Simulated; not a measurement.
All-electron atom: Be2+ in [He]. Calculated with a radial shooting solver on a logarithmic mesh with Libxc functionals: scalar-relativistic Kohn-Sham, SCAN, spin-polarised, spherical densities, finite nucleus; meta-GGA in the generalised Kohn-Sham scheme; Fermi nuclear charge, rms radius 2.519 fm.

Normalised radial functions P(r) = r R(r), r in bohr:

```
   r/bohr * 1s (the largest magnitude, 1.39, reaches the edge; | marks zero)
  0.02002 |          *
  0.02169 |           *
   0.0233 |           *
  0.02525 |            *
  0.02735 |             *
  0.02963 |              *
  0.03184 |               *
  0.03449 |                 *
  0.03736 |                  *
  0.04015 |                   *
  0.04349 |                    *
  0.04712 |                      *
  0.05063 |                       *
  0.05485 |                         *
  0.05942 |                          *
  0.06386 |                            *
  0.06917 |                              *
  0.07494 |                               *
  0.08053 |                                 *
  0.08724 |                                   *
   0.0945 |                                     *
   0.1016 |                                       *
     0.11 |                                        *
   0.1192 |                                          *
   0.1281 |                                            *
   0.1387 |                                              *
   0.1503 |                                               *
   0.1628 |                                                 *
    0.175 |                                                  *
   0.1895 |                                                   *
   0.2053 |                                                    *
   0.2207 |                                                     *
    0.239 |                                                      *
    0.259 |                                                      *
   0.2783 |                                                      *
   0.3015 |                                                      *
   0.3266 |                                                     *
   0.3509 |                                                    *
   0.3802 |                                                  *
   0.4118 |                                                 *
   0.4426 |                                               *
   0.4794 |                                            *
   0.5194 |                                         *
   0.5582 |                                       *
   0.6046 |                                   *
    0.655 |                                *
   0.7039 |                             *
   0.7625 |                         *
    0.826 |                      *
   0.8948 |                  *
   0.9616 |                *
    1.042 |             *
    1.128 |          *
    1.213 |        *
    1.314 |      *
    1.423 |    *
    1.529 |   *
    1.657 |  *
```

1s: eigenvalue -134.55 eV, 0 radial nodes, <r> = 0.415 bohr, 90 % of the charge inside 0.747 bohr.

The calculation behind this needed 0.11 s on one thread of Arm Neoverse N1. The host was shared with other jobs.
